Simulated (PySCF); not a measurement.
Isomers of H4OSi2. Isolated molecules, 0 K electronic values unless said otherwise. One relaxed conformer stands for each flexible species; it need not be the lowest. Strings in code marks are SMILES.

The HOMO–LUMO gap from two functionals at the same geometries (B3LYP-D3(BJ)/def2-TZVP), both in PySCF: PBE-D3(BJ)/def2-TZVP and B3LYP-D3(BJ)/def2-TZVP. B3LYP has the VWN-RPA correlation part, as in Gaussian. All runs are closed-shell singlets. In `O1[SiH2][SiH2]1` the Si–Si bond has relaxed to a length well past a normal single bond, and B3LYP (TDA) puts a triplet only 0.36 eV above the singlet. Its small gap belongs to this stretched, diradical-like form, not to a tight three-membered ring, and a broken-symmetry singlet might lie lower. 

```
species                                  B3LYP-D3(BJ)/def2-TZVP (eV)
---------------------------------------  ---------------------------
`O[SiH]=[SiH2]` (H–O–Si–Si torsion 31°)                         3.60
`O=[SiH][SiH3]`                                                 4.93
`O1[SiH2][SiH2]1`                                               2.37
```

Problem. What does PBE-D3(BJ)/def2-TZVP give for each?

Solution. 
- `O[SiH]=[SiH2]` (H–O–Si–Si torsion 31°): 2.42
- `O=[SiH][SiH3]`: 3.12
- `O1[SiH2][SiH2]1`: 1.49
Over these rows, drawn at random from the members with no instability flagged (it was tested for open shells, ions and some series alone), PBE minus B3LYP-D3(BJ): mean -1.29 eV, from -1.81 eV to -0.87 eV.
